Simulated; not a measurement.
Cl I, 17 electrons, occupied as [Ne] 3s2 3p5 (the NIST ground configuration).

Method: scalar-relativistic Kohn-Sham, r2SCAN, spin-polarised, spherical densities, finite nucleus; open shells are filled with parallel spins first; meta-GGA in the generalised Kohn-Sham scheme; Fermi nuclear charge, rms radius 3.3654 fm; computed with a radial shooting solver on a logarithmic mesh with Libxc functionals.

Energy parts (hartree):
part                       energy
total                  -461.59562
kinetic                 463.69089
electron-nucleus      -1100.62032
Hartree                 203.58128
exchange-correlation    -28.24747

Orbitals (lengths in bohr, moments of r in powers of bohr; r(90%) holds 90 % of the orbital's charge):
orbital  occ.  eigenvalue (hartree)  r(90%)   <1/r>      <r^4>      <r>
1s up       1             -101.6431   0.162   16.67  0.0003214  0.09098
1s down     1             -101.6346   0.162   16.67  0.0003213  0.09097
2s up       1              -9.47970   0.691   3.324    0.09773   0.4424
2s down     1              -9.47548   0.691   3.322    0.09753   0.4425
2p up       3              -7.15832   0.674   3.209    0.09052   0.4062
2p down     3              -7.14926   0.674   3.207    0.09027   0.4063
3s up       1              -0.81565    2.34  0.8940      12.90    1.540
3s down     1              -0.76813    2.36  0.8888      13.49    1.551
3p up       3              -0.34732    2.87  0.7480      30.01    1.820
3p down     2              -0.30457    2.95  0.7366      33.81    1.857

The highest occupied level is 3p down at -8.288 eV. The electron density at the nucleus is 3600 e/bohr^3 (large components only). The density falls to 0.001 e/bohr^3 at r = 3.88 bohr. For comparison, the ionisation energy in NIST's Atomic Spectra Database is 12.968 eV (measured). In exact Kohn-Sham theory the highest level is minus the ionisation energy, but local and semilocal functionals leave it too shallow, through self-interaction and a potential that decays too fast; potentials with the right tail come closer. Spin moment in Bohr magnetons: 1.

The calculation behind this took 0.14 s of wall time on one thread (processor not recorded).
